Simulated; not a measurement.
Reactions of `CB[SiH](F)F`.

Calculated with an electronic-structure code (gas phase, PBE0-D4/def2-TZVP geometries, no zero-point term in ΔE). CBS: MP2 limit from def2 TZ/QZ plus the TZ coupled-cluster correction, frozen cores. This one scheme is used for every species, atoms too. DFT in def2-TZVPP. No spin–orbit coupling; open shells (•) take unrestricted orbitals. Spin–orbit coupling would lower the free atoms: a little for B, C, F, Si. One conformer a species, not always the lowest.

```
                                                       reaction  HF/CBS(def2) (kJ/mol)  ωB97X-V (kJ/mol)  ωB97M-V (kJ/mol)  PBE-D4 (kJ/mol)
`CB[SiH](F)F` + `C[SiH2]C(O)F` → `CBC(O)F` + `C[SiH2][SiH](F)F`                    -25               -27               -25              -34
                                 `CB[SiH](F)F` → `C[SiH2]B(F)F`                     -8               -23               -24              -36
                                `CB[SiH](F)F` → `F[Si]F` + `BC`                    112               126               103              117
`CB[SiH](F)F` + `N[SiH](Cl)Cl` → `F[SiH](F)N[SiH](Cl)Cl` + `BC`                   -115              -101              -107              -87
                       `CB[SiH](F)F` + CH₄ → `CBC` + `F[SiH2]F`                    -34               -24               -29              -18
                    `CB[SiH](F)F` → B• + C• + 2 F• + 5 H• + Si•                   2961              3834              3831             3861
                      `CB[SiH](F)F` + CH₄ → `CB[SiH](C)F` + H–F                    176               153               152              141
```

Question: Give the CCSD(T)/CBS values in the same order. (Best estimate.)

Answer: Computed: -26, -17, 118, -106, -27, 3825, 149 kJ/mol.

Largest T1 diagnostic: 0.015, for `F[Si]F`.

Wall times of runs on species here (2 to 13 atoms): PBE0-D4/def2-TZVPP single point (14 runs), 0.15 to 3.2 s each on 2 to 4 threads, plus one NVIDIA H100 GPU for one of the runs; PBE0-D4/def2-TZVP relaxation (14 runs), 0.76 to 77 s each on 2 to 4 threads, plus one NVIDIA H100 GPU for one of the runs. They ran on various AMD EPYC and Arm Neoverse processors (where recorded). Some hosts and some GPUs were shared, and the program was a development build.
